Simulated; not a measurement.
Input (SVWN5/def2-TZVP):

Input:
```yaml
crystal:
  periodic: [false, false, false]
  atoms:
    - {symbol: C, position_ang: [2.76109229, -0.22450015, -0.04210600]}
    - {symbol: C, position_ang: [1.43390931, 0.09403131, -0.74031654]}
    - {symbol: C, position_ang: [0.53629839, 0.94397276, 0.10783831]}
    - {symbol: C, position_ang: [-0.64509923, 0.61690295, 0.62738137]}
    - {symbol: C, position_ang: [-1.39360773, -0.67220471, 0.46797938]}
    - {symbol: C, position_ang: [-2.71145324, -0.48763031, -0.29332900]}
    - {symbol: H, position_ang: [2.59001268, -0.80238911, 0.86786105]}
    - {symbol: H, position_ang: [3.42116469, -0.80004356, -0.69395632]}
    - {symbol: H, position_ang: [3.28431216, 0.69152826, 0.24107636]}
    - {symbol: H, position_ang: [1.64570166, 0.62716612, -1.67364831]}
    - {symbol: H, position_ang: [0.93734558, -0.83490937, -1.02355781]}
    - {symbol: H, position_ang: [0.92511536, 1.93505301, 0.32973650]}
    - {symbol: H, position_ang: [-1.15534438, 1.36785234, 1.22603184]}
    - {symbol: H, position_ang: [-1.61434888, -1.07695848, 1.46178250]}
    - {symbol: H, position_ang: [-0.78024745, -1.41884764, -0.03802993]}
    - {symbol: H, position_ang: [-3.34978795, 0.24779879, 0.20137510]}
    - {symbol: H, position_ang: [-2.52476558, -0.13365703, -1.30876710]}
    - {symbol: H, position_ang: [-3.26599662, -1.42602441, -0.35458903]}
basis:
  gaussian:
    orbitals: def2-TZVP
hamiltonian:
  xc: {name: SVWN5}
relax: {f_tol: 0.003, max_steps: 100}
```

End of the output:

```
1.46 GiB of device memory are held for the factors and their scratch space
mean field: 1.35 GiB planned
mean field -6358.97512280 eV, -233.6880254949 hartree, gradient 1.2e-5 eV, S^2 0.000000; 0 other end points of the search recorded, 0 dependent functions left out
the calculation of the forces begins
reference -6358.97517097 eV, -233.6880272650 hartree; 24, 24 occupied and 234, 234 virtual orbitals, 1608 factors
relax step   8: F+E_penalty+E_count = -6358.97512280 eV  Δ(F+E_penalty+E_count) = -7.990e-5 eV  max|allowed force component| = 1.032e-2 eV/Å  Δτ_max = 0.0134 Å  (32 SCF iters, accepted)
these checks for a lower state are left out or cut short: starts, cluster_reference, orbital_swaps, neighbouring_geometries, increment
integrals: 0.20 GiB planned
1608 factors; their error is unknown
0.17 GiB of the device are held for the grids
1.46 GiB of device memory are held for the factors and their scratch space
mean field: 1.35 GiB planned
mean field -6358.97514543 eV, -233.6880263264 hartree, gradient 2.3e-5 eV, S^2 0.000000; 0 other end points of the search recorded, 0 dependent functions left out
the calculation of the forces begins
reference -6358.97519359 eV, -233.6880280963 hartree; 24, 24 occupied and 234, 234 virtual orbitals, 1608 factors
relax step   9: F+E_penalty+E_count = -6358.97514543 eV  Δ(F+E_penalty+E_count) = -2.263e-5 eV  max|allowed force component| = 2.737e-3 eV/Å  Δτ_max = 0.0061 Å  (32 SCF iters, accepted)
integrals: 0.20 GiB planned
1608 factors; their error is unknown
0.17 GiB of the device are held for the grids
1.46 GiB of device memory are held for the factors and their scratch space
mean field: 1.35 GiB planned
mean field evaluation 96: about -6358.4995 eV, gradient 1.4e1 eV
mean field -6358.97514543 eV, -233.6880263264 hartree, gradient 2.1e-5 eV, S^2 0.000000; 1 other end points of the search recorded, 0 dependent functions left out
the calculation of the forces begins
reference -6358.97519359 eV, -233.6880280963 hartree; 24, 24 occupied and 234, 234 virtual orbitals, 1608 factors
Total energy: -6358.97519359 eV, -233.6880280963 hartree
Atom 0 at     2.774568    -0.184887    -0.029159 Å, force     0.000303     0.001474     0.001455 eV/Å
Atom 1 at     1.439578     0.044943    -0.707396 Å, force    -0.000919    -0.001461    -0.000466 eV/Å
Atom 2 at     0.546841     0.903475     0.105514 Å, force    -0.001447    -0.000662     0.001342 eV/Å
Atom 3 at    -0.650832     0.588392     0.597201 Å, force     0.001439     0.000778    -0.001287 eV/Å
Atom 4 at    -1.395415    -0.678511     0.408967 Å, force     0.001103    -0.001174    -0.000776 eV/Å
Atom 5 at    -2.730017    -0.454248    -0.271893 Å, force    -0.000546     0.002012     0.000187 eV/Å
Atom 6 at     2.643122    -0.716142     0.927353 Å, force     0.000286     0.001536    -0.001754 eV/Å
Atom 7 at     3.455871    -0.777873    -0.659704 Å, force     0.000107    -0.000021     0.000637 eV/Å
Atom 8 at     3.273027     0.773353     0.194790 Å, force    -0.000935    -0.002737    -0.000614 eV/Å
Atom 9 at     1.614155     0.530784    -1.687066 Å, force    -0.000369    -0.001281     0.000877 eV/Å
Atom 10 at     0.954741    -0.922067    -0.927992 Å, force     0.001145     0.002467    -0.000511 eV/Å
Atom 11 at     0.948660     1.900301     0.339339 Å, force     0.000599     0.000338    -0.000410 eV/Å
Atom 12 at    -1.175267     1.350645     1.191955 Å, force    -0.000611    -0.000170     0.000489 eV/Å
Atom 13 at    -1.571380    -1.144433     1.398019 Å, force     0.000464    -0.000092    -0.001524 eV/Å
Atom 14 at    -0.792715    -1.402376    -0.166891 Å, force    -0.001389     0.001033     0.002159 eV/Å
Atom 15 at    -3.345413     0.265114     0.294359 Å, force     0.001272    -0.002091    -0.001660 eV/Å
Atom 16 at    -2.590440    -0.039640    -1.283349 Å, force    -0.000365    -0.000412     0.002283 eV/Å
Atom 17 at    -3.304781    -1.389689    -0.361283 Å, force    -0.000138     0.000464    -0.000428 eV/Å
Dipole moment:     0.004056    -0.058190    -0.027409 e Å
```
